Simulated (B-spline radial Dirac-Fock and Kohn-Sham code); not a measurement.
Photoemission from Rn at Al Kα (taken as 1486.9 eV), detector at θ = 90°, φ = 0°

System: atomic radon, [Xe] 4f14 5d10 6s2 6p6. Model: Dirac-Hartree-Slater photoionisation with a Latter tail; cross sections with all multipoles, angular parameters from the dipole term and its interference with E2. Program: a radial B-spline solver. Thresholds are tabulated edges, those marked * orbital energies of the model. For linearly polarised light dσ/dΩ = σ/(4π) [1 + β P₂(cos θ) + (δ + γ cos²θ) sin θ cos φ], with θ from the polarisation vector and φ the angle between the beam and the projection of the electron momentum on the plane normal to the polarisation. The dipole factor is 1 + βP₂ and the non-dipole term is the rest of the bracket. Open shells are filled statistically over j.

```tsv
subshell	threshold (eV)	σ (kb)	β	γ	δ	dipole factor	non-dipole term	dσ/dΩ (kb/sr)
4s	1097.0	27.8	1.69	0.87	0.003	0.156	+0.003	0.353
4p1/2	929.0	27.0	1.07	0.57	0.066	0.466	+0.066	1.14
4p3/2	768.0	92.6	1.14	0.38	0.035	0.429	+0.035	3.42
4d3/2	567.0	137	0.89	0.09	0.014	0.555	+0.014	6.20
4d5/2	541.0	204	1.09	0.05	0.012	0.457	+0.012	7.62
4f5/2	238.0	190	0.99	0.12	0.068	0.503	+0.068	8.63
4f7/2	238.0	245	1.00	0.12	0.068	0.500	+0.068	11.1
5s	214.0	8.58	1.78	0.56	0.000	0.110	0.000	0.0751
5p1/2	164.0	8.20	1.52	0.46	-0.002	0.242	-0.002	0.157
5p3/2	127.0	22.8	1.45	0.26	0.000	0.277	0.000	0.504
5d3/2	55.86*	22.0	1.18	0.00	0.000	0.410	0.000	0.720
5d5/2	51.13*	31.7	1.32	-0.02	0.002	0.342	+0.002	0.869
6s	25.25*	1.50	1.79	0.52	0.000	0.104	0.000	0.0123
6p1/2	13.27*	1.09	1.56	0.41	-0.005	0.218	-0.005	0.0185
6p3/2	9.27*	2.53	1.48	0.23	-0.003	0.259	-0.003	0.0518
```

Values without a named source are computed, but for edge energies of neutral atoms, which are taken from tables.
